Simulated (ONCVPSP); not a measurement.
Building the ONCV potential for radon (Rn) (PBE, scalar-relativistic).

The input file (ONCVPSP 4.0.1):

```
# ATOM AND REFERENCE CONFIGURATION
# atsym  z   nc   nv     iexc    psfile
  Rn 86.00   13    2        4      upf
#
#   n    l    f
    1    0    2.00
    2    0    2.00
    2    1    6.00
    3    0    2.00
    3    1    6.00
    3    2   10.00
    4    0    2.00
    4    1    6.00
    4    2   10.00
    4    3   14.00
    5    0    2.00
    5    1    6.00
    5    2   10.00
    6    0    2.00
    6    1    5.00
#
# PSEUDOPOTENTIAL AND OPTIMIZATION
# lmax
    2
#
#   l,   rc,      ep,       ncon, nbas, qcut
    0    1.60    0.00    4    7    4.50
    1    1.55    0.00    4    7    5.10
    2    1.20    0.06    4    9    7.50
#
# LOCAL POTENTIAL
# lloc, lpopt,  rc(5),   dvloc0
    4    3    0.75    1.00
#
# VANDERBILT-KLEINMAN-BYLANDER PROJECTORs
# l, nproj, debl
    0    2    2.20
    1    2    2.90
    2    2    0.70
#
# MODEL CORE CHARGE
# icmod, fcfact, rcfact
    0    0.00    0.00
#
# LOG DERIVATIVE ANALYSIS
# epsh1, epsh2, depsh
   -3.00    5.00    0.02
#
# OUTPUT GRID
# rlmax, drl
    6.00    0.01
#
# TEST CONFIGURATIONS
# ncnf
    4
# nvcnf
#   n    l    f
    2
    6    0    2.00
    6    1    6.00
#
    2
    6    0    2.00
    6    1    4.00
#
    2
    6    0    2.00
    6    1    3.00
#
    2
    6    0    2.00
    6    1    5.50
#
```

Command:

```bash
oncvpsp.x < Rn.dat > Rn.out
```

Output (shortened: citation, most of the input echo, consistency checks and plot data are left out):

```
ONCVPSP  (Optimized Norm-Conservinng Vanderbilt PSeudopotential)
scalar-relativistic version 4.0.1

#   n    l    f        energy (Ha)
    1    0    2.00    -3.6257738E+03
    2    0    2.00    -6.6051258E+02
    2    1    6.00    -5.5986928E+02
    3    0    2.00    -1.6225275E+02
    3    1    6.00    -1.3380804E+02
    3    2   10.00    -1.0662654E+02
    4    0    2.00    -3.8946327E+01
    4    1    6.00    -2.9637574E+01
    4    2   10.00    -1.9432122E+01
    4    3   14.00    -8.3094686E+00
    5    0    2.00    -7.7564087E+00
    5    1    6.00    -5.0415908E+00
    5    2   10.00    -2.0445685E+00
    6    0    2.00    -1.1312164E+00
    6    1    5.00    -5.8599581E-01

Reference configufation results
  iterations    25
  all-electron total energy (Ha)   -2.35561649D+04

Begin loop to  construct optimized pseudo wave functions
and semi-local pseudopoentials for all angular momenta

   Wellstate for l =  0  n =  8
     eigenvalue =   1.0688
     asymptotic potential =   1.5688
     half-point radius =  4.3186

Calculating optimized projector #   1

 for l=   0

    Fraction of norm inside rc  0.359077
    Optimizing pswf for qcut=   4.50 a_B^-1,  ecut=  10.11 Ha
    Residual kinetic energy error=  8.62D-04 Ha
 ERROR pspot:  first pseudo wave function has node,          program will stop
 ERROR pspot: try changing psp parameters for this l
```

The run stopped because the optimised pseudo-wave of the first projector has a node, so the radial equation cannot be inverted for a potential.

The run took about 0.32 s on one core of a shared server CPU.
